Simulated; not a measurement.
Reactions of C2H9FSi2 (`C[SiH]([SiH3])CF`).

Gas-phase electronic energies from the program, PBE0-D4/def2-TZVP geometries. CCSD(T)/CBS is the MP2 limit (def2-TZVPP, def2-QZVPP) plus CCSD(T) − MP2 in def2-TZVPP, frozen cores. This one scheme is used for every species. Functionals use def2-TZVPP. B3LYP here is the variant with VWN-RPA as its local correlation; programs differ in this. Triplets are unrestricted, without spin–orbit coupling. For Se outer-core shells are correlated without core-valence functions, which leaves a few kJ/mol of doubt a bond. Scalar relativity is left out up to krypton. One conformer a species, not always the lowest. Close contacts that the SMILES don't draw, and that count in the energies: H···Al 1.96 Å in `C[SiH]([SiH3])[S][AlH2]`.

```csv
reaction,CCSD/CBS(def2) (kJ/mol),PBE-D4 (kJ/mol),B3LYP-D4 (kJ/mol),B2PLYP (kJ/mol)
`C[SiH]([SiH3])CF` → `CC(F)[SiH2][SiH3]`,29,29,29,29
`C[SiH]([SiH3])CF` + H₂S → `FC[SiH]([SiH3])S` + CH₄,-62,-66,-65,-64
`C[SiH]([SiH3])CF` + H₂Se → `C[SiH]([SiH3])[SeH]` + fluoromethane,-89,-83,-84,-85
`C[SiH]([SiH3])CF` + HCl → `FC[SiH]([SiH3])Cl` + CH₄,-103,-100,-105,-106
`C[SiH]([SiH3])CF` + `B[SiH2]N` → `B[SiH2]N[SiH3]` + `C[SiH2]CF`,-57,-34,-52,-58
`C[SiH]([SiH3])CF` + `[AlH2][SH]` → `C[SiH]([SiH3])[S][AlH2]` + fluoromethane,-88,-94,-84,-82
`C[SiH]([SiH3])CF` + `[CH2]1[NH][AlH]1` → `[SiH3][N]1[CH2][AlH]1` + `C[SiH2]CF`,-73,-49,-69,-75
`C[SiH]([SiH3])CF` + H–F → `C[SiH](F)CF` + SiH₄,-145,-119,-144,-153
`C[SiH]([SiH3])CF` → `FC[SiH3]` + `C[SiH]`,233,250,235,229
`C[SiH]([SiH3])CF` → `FC[SiH2][SiH3]` + `[CH2]` (triplet),467,485,471,467
```

Give the CCSD(T)/CBS values in the same order. (An estimate is asked.)

The program gave: 28, -64, -89, -102, -55, -92, -71, -140, 238, 478 kJ/mol.

Largest T1 diagnostic: 0.015, for `[CH2]1[NH][AlH]1`.

Wall-clock times of runs on species here (2 to 14 atoms): PBE-D4/def2-TZVPP single point (24 runs), 0.2 to 4.3 s each; B3LYP-D4/def2-TZVPP single point (24 runs), 0.25 to 10 s each; MP2/def2-QZVPP single point (14 runs), 7.5 to 42 s each; CCSD(T)/def2-TZVPP single point (24 runs), 0.25 s to 17 min each. They ran on 2 to 4 threads of various AMD EPYC and Arm Neoverse processors (where recorded). Some hosts were shared, so the times are rough. The program was a development build.
